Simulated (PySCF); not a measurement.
Geometry (Å), atoms numbered from 1 in this order:
```xyz
21

C     4.003    1.402    0.786
O     2.640    1.150    0.670
C     2.315    0.240   -0.349
C     0.812    0.086   -0.360
B     0.173   -0.283    1.036
C    -1.117    0.583    1.214
C    -1.370    1.182   -0.179
C     0.020    1.330   -0.804
H     4.428    1.825   -0.147
H     4.576    0.486    1.033
H     4.148    2.132    1.596
H     2.700    0.610   -1.324
H     2.802   -0.739   -0.159
H     0.551   -0.771   -1.017
H     0.614   -1.099    1.813
H    -1.988    0.120    1.702
H    -0.775    1.381    1.911
H    -1.931    2.130   -0.162
H    -1.971    0.474   -0.776
H    -0.012    1.462   -1.898
H     0.520    2.219   -0.385
```

Geometry: PBE0-D3(BJ)/def2-SVP; GIAO shifts from PySCF 2.14.0 with density-fitted response routines, gas phase, non-relativistic, averaged over equivalent atoms.

At KT2/pcSseg-1 (201 basis functions, 86 s wall time on 1 thread of an Arm Neoverse N1, shared host):
| atoms | δ (ppm) |
| --- | --- |
| C3 | 77.5 |
| C1 | 60.3 |
| C4 | 50.3 |
| C6 | 36.3 |
| C8 | 32.3 |
| C7 | 30.4 |
| O2 | 42.8 |
| B5 | 88.4 |
| H15 | 7.86 |
| H13 | 4.05 |
| H12 | 3.49 |
| H9/H10/H11 | 3.34 |
| H18 | 2.14 |
| H16 | 2.08 |
| H20 | 1.90 |
| H21 | 1.68 |
| H19 | 1.35 |
| H14 | 1.15 |
| H17 | 0.73 |

References, each an isolated molecule treated in the same way: 13C (σref 183.22) and 1H (σref 31.18) against TMS; H2O for 17O (σref 330.66); 11B (σref 99.90) against BF3·OEt2.

**Question.** Predict the values at PBE0/pcSseg-1 on the same geometry.

**Answer.** 
```tsv
atoms	δ at PBE0/pcSseg-1	change
C3	75.4	-2.1
C1	59.2	-1.1
C4	48.0	-2.3
C6	34.9	-1.4
C8	31.6	-0.7
C7	29.3	-1.1
O2	29.3	-13.5
B5	93.7	+5.3
H15	7.86	+0.00
H13	3.84	-0.21
H12	3.29	-0.20
H9/H10/H11	3.23	-0.11
H18	2.01	-0.13
H16	1.91	-0.17
H20	1.81	-0.09
H21	1.70	+0.02
H19	1.35	+0.00
H14	0.94	-0.21
H17	0.66	-0.07
```

Chemical shifts δ = σref − σ; 13C (σref 184.41) and 1H (σref 31.27) vs TMS; 17O (σref 334.56) vs H2O; 11B (σref 100.73) vs BF3·OEt2, all at this level.

The largest change is at O2 (ether oxygen). Cost: 201 basis functions, 69 s wall time on 1 thread of an Arm Neoverse N1, shared host. The order of the carbon signals is the same at both levels.

A carbon bonded to boron is broadened by the quadrupolar boron nucleus and is often missing from a measured spectrum. Experimental scales use liquid or dissolved standards, which lie at an offset from isolated H2O (liquid H2O: subtract about 36 ppm).
